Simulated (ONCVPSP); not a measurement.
Tb (Z = 65): ONCV pseudisation with PBE, scalar-relativistic reference atom.

Tb, optimised norm-conserving Vanderbilt (ONCV), made with ONCVPSP 4.0.1 (PBE, scalar-relativistic). Core [Xe], reference 4f9 6s2. Waves: 6s: rc 2.75 bohr, ncon 4, nbas 8, qcut 2.1 1/bohr, 1 projector; p scattering state at 0.4 Ha: rc 2.80 bohr, ncon 4, nbas 8, qcut 2.7 1/bohr, 2 projectors, debl 2 Ha; d scattering state at 0.36 Ha: rc 2.60 bohr, ncon 4, nbas 8, qcut 3.7 1/bohr, 1 projector; 4f: rc 1.20 bohr, ncon 4, nbas 8, qcut 14.1 1/bohr, 1 projector. Local part: polynomial inside 0.80 bohr (lpopt 1, dvloc0 3 Ha). Core correction: Teter function, fcfact 1.75, rcfact 1.8.

All-electron outer shells of the reference configuration (PBE, scalar-relativistic, ld1.x):

```json
{"shell": "6s", "level (eV)": "-3.70", "outermost node (bohr)": "1.60", "outermost maximum (bohr)": "3.54"}
{"shell": "4f", "level (eV)": "-3.03", "outermost node (bohr)": "–", "outermost maximum (bohr)": "0.56"}
```

Problem. Does the generator finish with these settings?

Solution. No. ONCVPSP 4.0.1 stopped with "sratom123: lschfb convergence ERROR n,l,iter= 4 3 4": the all-electron bound-state solver failed for one shell.

The ONCVPSP run behind this lasted 0.08 s of wall time on one thread (processor not recorded).
